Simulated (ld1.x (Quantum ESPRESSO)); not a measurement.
## Pa: one change to a TM potential, before and after

protactinium (Pa), norm-conserving Troullier–Martins (Kleinman–Bylander form), made with ld1.x (Quantum ESPRESSO) 7.5 (PBE, scalar-relativistic). Core [Rn], reference 5f2 6d1 7s1.5 7p0.5. Waves: 7p (bound): rc 3.90 bohr; 6d (bound): rc 4.20 bohr; 5f (bound): rc 1.45 bohr; 7s (bound): rc 2.65 bohr. Local part: the s channel. Core correction: none.

Change: functional PBEsol.

Cutoffs: the cutoffs (Ry, on a coarse ladder) from which the occupation-weighted sum of valence levels, in a spherical-Bessel basis at the reference potential, stays within 10 and 1 mRy of its value at 400 Ry; they do not see the model core or the augmentation charge, which bear on the density cutoff. Errors are all-electron minus pseudo energies relative to the spin-unpolarised reference configuration.

**Question.** How do hardness, ghosts and transferability respond?

**Answer.** The potential gets neither clearly harder nor softer (100 Ry and 110 Ry → 100 Ry and 110 Ry); of the 7 tests that both files solve, the error grows in 0 and shrinks in 6 by more than 15 % and 0.3 meV (median size 8.6 → 5.6 meV); neither file shows a bound ghost.

```tsv
quantity	base	changed
cutoff, loose	100 Ry	100 Ry
cutoff, tight	110 Ry	110 Ry
bound ghosts	none	none
error for 5f2 6d1 7s2 7p0, meV [ΔE -1.52 → -1.55 eV]	+2.9	+1.6
error for 5f2 6d1 7s1 7p0, meV [ΔE 5.07 → 5.08 eV]	+7.7	-5.6
error for 5f2 6d1 7s0 7p0, meV [ΔE 16.89 eV]	+155	+39
error for 5f2 6d1.5 7s1.5 7p0, meV [ΔE -0.61 → -0.62 eV]	+8.6	+7.1
error for 5f1 6d2 7s1 7p0, meV [ΔE 6.53 → 6.55 eV]	+371	+343
error for 5f2 6d1 7s0 7p2, meV [ΔE 4.83 → 4.88 eV]	+26	-0.3
error for 5f2 6d1 7s1 7p1, meV [ΔE 1.57 → 1.59 eV]	+2.0	-0.1
s: phases at 4.57 bohr within 0.05 rad from the reference energy up to (Ry; the scan ends near 5)	0.1	0.1
p: phases at 4.57 bohr within 0.05 rad from the reference energy up to (Ry; the scan ends near 5)	1.1	1.1
d: phases at 4.57 bohr within 0.05 rad from the reference energy up to (Ry; the scan ends near 5)	0.7	0.7
f: phases at 4.57 bohr within 0.05 rad from the reference energy up to (Ry; the scan ends near 5)	0.3	0.3
```

Of two timed runs behind this, the shorter took 4.6 s of wall time and the longer 5.7 s, on one thread (processor not recorded).
